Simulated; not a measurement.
Calculated with an electronic-structure code (gas phase, PBE0-D4/def2-TZVP geometries, no zero-point term in ΔE). CCSD(T)/CBS is the MP2 limit (def2-TZVPP, def2-QZVPP) plus CCSD(T) − MP2 in def2-TZVPP, frozen cores. This one scheme is used for every species. For Se outer-core shells are correlated without core-valence functions, which leaves a few kJ/mol of doubt a bond. Scalar relativity is left out up to krypton. Each species was taken in one conformer, which may not be the lowest.

Consider the cleavage of the B–Al bond: `C[BH][AlH][F]` + `OC=[Se]` → `CBOC=[Se]` + `[F][AlH2]`.

`C[BH][AlH][F]`:

Cartesian coordinates in Å:
```
C 0.834 -0.226 1.169
B -0.483 0.127 0.422
Al -0.696 0.376 -1.685
F -0.922 -0.989 -2.603
H 0.759 -1.328 1.246
H 1.775 -0.023 0.656
H 0.884 0.129 2.201
H -1.473 0.199 1.104
H -0.679 1.735 -2.509
```

`OC=[Se]`:

Cartesian coordinates in Å:
```
O -0.723 -0.372 -0.615
C 0.289 0.109 0.095
Se 1.890 0.400 -0.558
H -1.510 -0.454 -0.062
H 0.054 0.317 1.141
```

`CBOC=[Se]`:

Z-matrix (Å, degrees):
```
C
B 1 1.550
H 1 1.094 2 109.8
H 1 1.097 2 108.2 3 115.0
H 1 1.090 2 115.4 3 -124.8
O 2 1.383 1 124.5 3 134.7
H 2 1.196 1 122.9 3 -41.4
C 6 1.323 2 130.6 1 22.5
Se 8 1.757 6 127.3 2 38.9
H 8 1.089 6 111.2 2 -144.9
```

`[F][AlH2]`:

Cartesian coordinates in Å:
```
F 0.688 1.438 -0.042
Al -0.023 -0.050 0.001
H -0.338 -0.650 1.424
H -0.327 -0.738 -1.383
```

| species | HF/def2-QZVPP energy (Eh) |
| --- | --- |
| `C[BH][AlH][F]` | -406.95771 |
| `OC=[Se]` | -2513.80675 |
| `CBOC=[Se]` | -2578.17832 |
| `[F][AlH2]` | -342.64961 |

Q: Work out ΔE.

A: ΔE = (-2578.17832) + (-342.64961) − (-406.95771) − (-2513.80675) = -0.06347 Eh = -39.8 kcal/mol. CCSD(T)/CBS gives -38.5 kcal/mol.

Largest T1 diagnostic among the species: 0.017.

The D4 term adds −1.6 kcal/mol with B3LYP and −0.9 kcal/mol with PBE0; it sums over pairs of atoms, weighted by their polarisabilities, and B3LYP, whose exchange is more repulsive, gets the larger term. From PBE to PBE0 (25 % exact exchange), in def2-TZVPP and without D4, ΔE moves by −1.1 kcal/mol.

B3LYP here is the variant with VWN-RPA as its local correlation; programs differ in this.

Wall-clock times of runs on species here (4 to 10 atoms): PBE0-D4/def2-TZVPP single point (4 runs), 0.3 to 3.2 s each on 2 to 4 threads; CCSD(T)/def2-QZVPP single point, 4.2 s on 4 threads; MP2/def2-QZVPP single point (3 runs), 9 to 29 s each on 2 to 4 threads; PBE0-D4/def2-TZVP relaxation (4 runs), 1.4 to 34 s each on 2 to 4 threads; CCSD(T)/def2-TZVPP single point (4 runs), 0.6 s to 2.2 min each on 2 to 4 threads; PBE0-D4/def2-TZVP vibrational analysis (3 runs), 3 to 88 s each on 2 to 4 threads. They ran on Arm Neoverse V2 or Intel Xeon Platinum 8175M. The hosts were shared with other jobs. The program was a development build.
